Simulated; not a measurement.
`NB(O)O[SiH3]` + `NCF` → `NB(O)NCF` + `O[SiH3]`  (ligand exchange at a B–O bond)

Program: an electronic-structure code. Geometries: PBE0-D4/def2-TZVP. ΔE: electronic, gas phase. CCSD(T)/CBS adds triple-zeta CCSD(T) − MP2 to the extrapolated MP2 energy (def2 sets, frozen cores). DFT in def2-TZVPP. Each species was taken in one conformer, which may not be the lowest.

CCSD(T)/CBS gives +42.0 kJ/mol.

Problem. Another level gave +42.4 kJ/mol. Which?
A. BHLYP-D4/def2-TZVPP
B. ωB97X-V/def2-TZVPP
C. HF/def2-TZVPP
D. revPBE-D4/def2-TZVPP

Solution. B. ωB97X-V 42.4, BHLYP-D4 48.3, revPBE-D4 36.3, HF/def2-TZVPP 56.2 kJ/mol.

Largest T1 diagnostic among the species: 0.011.

Leaving LDA and LC-ωPBE aside and taking each functional with its dispersion term where it has one, the values spread over 12.0 kJ/mol, from revPBE-D4 to BHLYP-D4. LDA lies −3.7 kJ/mol from PBE without D4. From BLYP to BHLYP (50 % exact exchange), in def2-TZVPP and without D4, ΔE moves by +4.5 kJ/mol. At CCSD(T), def2-SVP lies +7.6 kJ/mol from the extrapolated value and def2-TZVPP +0.2 kJ/mol.

CCSD(T)/CBS has its own doubt, a few kJ/mol and more with outer-core shells, so smaller differences from it don't rank the levels.

Wall times of runs on species here (6 to 12 atoms): revPBE-D4/def2-TZVPP single point (4 runs), 0.8 to 1.9 s each; PBE0-D4/def2-TZVP vibrational analysis (4 runs), 22 s to 2.7 min each. They ran on 2 to 4 threads of various Arm Neoverse and Intel Xeon processors (where recorded). Some hosts were shared, so the times are rough. The program was a development build.
